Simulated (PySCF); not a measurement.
Compound: C4H10OP2Se.
Bonds: P1–P2, P2–Se3 (double), P2–C4, C4–C5, C5–O6, O6–C7, C7–C8, P2–C8. Hydrogens: H9, H10 on P1; H11, H12 on C4; H13, H14 on C5; H15, H16 on C7; H17, H18 on C8.

Computed with PySCF at PBE0/pcSseg-1, non-relativistic, on one gas-phase PBE0-D3(BJ)/def2-SVP geometry that isn't relaxed in the solvent. The solvent is an IEF-PCM continuum (cavity from Bondi-type radii × 1.2). The model holds no explicit solvent molecules, cavitation or dispersion. Spin–orbit coupling is left out although an atom past zinc is present.

Gas phase at PBE0/pcSseg-1: HOMO -6.12 eV, LUMO -0.85 eV, dipole 2.80 D.

Question: What does the continuum do to the energy, the frontier levels and the dipole at PBE0/pcSseg-1 in methanol and water?

Answer: 
| solvent | ε | E(solvent) − E(gas) (kJ/mol) | polarisation term (kJ/mol) | distortion of the solute (kJ/mol) | HOMO (eV) | LUMO (eV) | dipole (D) |
| --- | --- | --- | --- | --- | --- | --- | --- |
| methanol | 32.61 | -41.59 | -50.60 | 9.01 | -6.34 | -0.65 | 4.55 |
| water | 78.36 | -42.88 | -52.49 | 9.61 | -6.34 | -0.65 | 4.62 |

The first energy column is the sum of the next two and covers electrostatics alone. From methanol to water the lowering changes by a factor 1.03, Onsager's factor (ε − 1)/(2ε + 1) by 1.03 and ε itself by 2.4.

Question: Which radius a makes the point-dipole formula ΔE = −[(ε − 1)/(2ε + 1)]·μ²/a³ give the value in water, with the gas-phase dipole?

Answer: μ = 1.102 au and |ΔE| = 0.01633 Eh give a = 1.76 Å; the farthest nucleus lies 3.42 Å from the centroid of the nuclei, so such a sphere wouldn't even hold the nuclei. The formula assumes a rigid point dipole at the centre of a sphere.

Question: Which Mulliken charges (PBE0/pcSseg-1) respond most in methanol (means over atoms taken as equivalent)?

Answer: 
```csv
atoms,environment,gas (e),solvent (e),change
Se3,selenium bonded to P,-0.381,-0.532,-0.151
P2,"phosphorus bonded to 2 C, P and Se",+0.178,+0.235,+0.057
O6,cyclic ether oxygen,-0.517,-0.546,-0.029
H12/H18,methylene hydrogen,+0.169,+0.192,+0.023
P1,three-coordinate phosphorus,-0.002,+0.014,+0.016
H9/H10,P–H hydrogen,+0.088,+0.100,+0.012
H14/H15,methylene hydrogen,+0.127,+0.139,+0.012
C5/C7,sp3 carbon bound to oxygen,+0.087,+0.081,-0.006
H13/H16,methylene hydrogen,+0.132,+0.137,+0.005
C4/C8,sp3 carbon bound to phosphorus,-0.426,-0.421,+0.005
H11/H17,methylene hydrogen,+0.184,+0.187,+0.003
```

Question: How do the nuclear quadrupole coupling constants eQVzz/h respond in methanol?

Answer: 
```tsv
nucleus	Q (barn)	gas (MHz)	solvent (MHz)	η gas	η solvent
17O at O6	-0.0256	-12.72	-12.52	0.93	0.94
```

Time and hardware: 3 timed runs behind this (PBE0/pcSseg-1 NMR shielding; inputs of 18 atoms) needed 48 to 51 s of wall time each, on one thread of Arm Neoverse V2. The hosts were shared with other jobs, which can slow a run.
